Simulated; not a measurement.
Compare A (`BC(C)(C)O`) with its isomer B (`BOC(C)C`).

Isolated molecules relaxed with PBE0-D4/def2-TZVP; ΔE leaves out vibrations. CCSD(T)/CBS adds triple-zeta CCSD(T) − MP2 to the extrapolated MP2 energy (def2 sets, frozen cores). Functionals use def2-TZVPP. B3LYP here is the variant with VWN-RPA as its local correlation; programs differ in this. Each species was taken in one conformer, which may not be the lowest. Close contacts that the SMILES don't draw, and that count in the energies: O···B 1.66 Å in `BC(C)(C)O`.

A:

Z-matrix (Å, degrees):
```
B
O 1 1.664
C 1 1.555 2 56.6
H 1 1.196 2 109.9 3 -113.5
H 1 1.201 2 110.2 3 111.5
H 2 0.964 1 107.8 3 -100.9
C 3 1.499 1 121.9 2 100.1
C 3 1.498 1 121.5 2 -96.5
H 7 1.093 3 108.8 1 98.2
H 7 1.093 3 111.7 1 -19.5
H 7 1.096 3 112.2 1 -142.9
H 8 1.090 3 111.0 1 23.2
H 8 1.095 3 112.1 1 145.5
H 8 1.093 3 108.7 1 -95.1
```

B:

Z-matrix (Å, degrees):
```
C
O 1 1.430
C 1 1.512 2 108.3
C 1 1.512 2 108.3 3 -122.5
H 1 1.097 2 108.1 3 118.7
B 2 1.338 1 122.4 3 -119.4
H 3 1.092 1 110.4 2 -179.9
H 3 1.092 1 110.8 2 60.0
H 3 1.093 1 110.3 2 -60.0
H 4 1.092 1 110.8 2 -60.1
H 4 1.092 1 110.4 2 179.8
H 4 1.092 1 110.3 2 59.9
H 6 1.204 2 120.3 1 -0.0
H 6 1.197 2 117.1 1 180.0
```

Question: Which is lower in electronic energy at CCSD(T)/CBS, and by how much? (Estimate.)

Answer: The calculation gave: B, by 141.9 kJ/mol.

Question: Give E(B) − E(A) in kJ/mol with PBE0-D4, B3LYP-D4, HF/def2-TZVPP, r2SCAN-D4, ωB97M-V, CCSD/def2-TZVPP, CCSD(T)/def2-TZVPP. (An estimate is asked.)

Answer: Computed: PBE0-D4 -133.5, B3LYP-D4 -149.1, HF/def2-TZVPP -180.3, r2SCAN-D4 -134.7, ωB97M-V -138.1, CCSD/def2-TZVPP -147.2, CCSD(T)/def2-TZVPP -142.0. None reverses the order clearly.

Question: Does the order hold for the free energy at 298.15 K (harmonic terms from PBE0-D4)? (Estimate.)

Answer: the program gave: Yes: G(B) − G(A) = -143.6 kJ/mol, for one conformer each. Modes under 60 cm⁻¹, often nearly free rotors, make the harmonic entropy too high.

Largest T1 diagnostic: 0.012.

From BLYP to BHLYP (50 % exact exchange), in def2-TZVPP and without D4, E(B) − E(A) moves by −10.3 kJ/mol. In def2-TZVPP, CCSD(T) changes the Hartree–Fock value by +38.3 kJ/mol (the triples alone add +5.3 kJ/mol) and MP2 changes it by +41.8 kJ/mol.

Wall times of runs on species here (14 atoms): PBE0-D4/def2-TZVPP single point (2 runs), 1.2 to 2.9 s each; r2SCAN-D4/def2-TZVPP single point (2 runs), 1.8 to 4.2 s each; B97M-V/def2-TZVPP single point (2 runs), 3.1 to 8.5 s each; wB97M-V/def2-TZVPP single point (2 runs), 4.3 to 11 s each; PBE0-D4/def2-TZVP vibrational analysis (2 runs), 76 s to 2.8 min each; CCSD(T)/def2-TZVPP single point (2 runs), 64 s to 3.6 min each. They ran on 4 threads of AMD EPYC 9R45 (where recorded). Some hosts were shared with other jobs. The program was a development build.
